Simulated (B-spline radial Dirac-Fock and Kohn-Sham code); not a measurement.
Spin-orbit splitting of the 3p hole in neutral atoms, Tl to No. Level of theory: Dirac-Fock ΔSCF + Breit + QED; a B-spline atomic structure program.

| Z | element | 3p1/2 (eV) | 3p3/2 (eV) | splitting (eV) |
| --- | --- | --- | --- | --- |
| 81 | Tl | 3427.0 | 2968.2 | 458.8 |
| 82 | Pb | 3566.5 | 3078.5 | 488.0 |
| 83 | Bi | 3709.8 | 3191.1 | 518.7 |
| 84 | Po | 3857.2 | 3306.1 | 551.0 |
| 85 | At | 4008.6 | 3423.5 | 585.1 |
| 86 | Rn | 4164.1 | 3543.2 | 620.9 |
| 87 | Fr | 4328.7 | 3670.1 | 658.7 |
| 88 | Ra | 4497.9 | 3799.5 | 698.4 |
| 89 | Ac | 4670.0 | 3929.8 | 740.2 |
| 90 | Th | 4846.3 | 4062.3 | 784.1 |
| 91 | Pa | 5015.9 | 4185.5 | 830.4 |
| 92 | U | 5194.9 | 4315.9 | 879.0 |
| 93 | Np | 5378.2 | 4448.0 | 930.2 |
| 94 | Pu | 5560.3 | 4576.4 | 983.9 |
| 95 | Am | 5752.5 | 4712.0 | 1040 |
| 96 | Cm | 5955.4 | 4855.5 | 1100 |
| 97 | Bk | 6151.4 | 4988.9 | 1163 |
| 98 | Cf | 6358.6 | 5130.3 | 1228 |
| 99 | Es | 6571.0 | 5273.7 | 1297 |
| 100 | Fm | 6789.1 | 5419.0 | 1370 |
| 101 | Md | 7012.8 | 5566.4 | 1446 |
| 102 | No | 7242.5 | 5715.8 | 1527 |

Question: How does the splitting scale with Z?

Answer: A power law fitted over this range goes as Z^5.21. A fit of the fourth root gives (Z − 21.3)⁴, with a largest misfit of 1.7 %.

Values without a named source are computed, but for edge energies of neutral atoms, which are taken from tables.
